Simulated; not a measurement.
Results of a calculation; reference values are marked as such.
Species: Mg+. Configuration: [Ne] 3s1. Level of theory: Dirac Kohn-Sham, PBEsol, spin-unpolarised, spherical densities, point nucleus (a radial shooting solver on a logarithmic mesh with Libxc functionals).

Unscreened Slater integrals over Kohn-Sham orbitals (hartree). Large and small components are both included.

| integral | value |
|---|---|
| F0(3s1/2,3s1/2) | 0.32190 |
| F0(3s1/2,2p3/2) | 0.42769 |
| G1(3s1/2,2p3/2) | 0.026573 |
| F0(3s1/2,2p1/2) | 0.42780 |
| G1(3s1/2,2p1/2) | 0.026517 |
| F0(3s1/2,2s1/2) | 0.42691 |
| G0(3s1/2,2s1/2) | 0.020597 |
| F0(2p3/2,2p3/2) | 1.3444 |
| F2(2p3/2,2p3/2) | 0.60698 |
| F0(2p3/2,2p1/2) | 1.3467 |
| G2(2p3/2,2p1/2) | 0.60745 |
| F0(2p3/2,2s1/2) | 1.3169 |
| G1(2p3/2,2s1/2) | 0.79076 |
| F0(2p1/2,2p1/2) | 1.3490 |
| F0(2p1/2,2s1/2) | 1.3190 |
| G1(2p1/2,2s1/2) | 0.79116 |
| F0(2s1/2,2s1/2) | 1.3034 |

Timing: the calculation behind this took 0.07 s on one thread (processor not recorded).
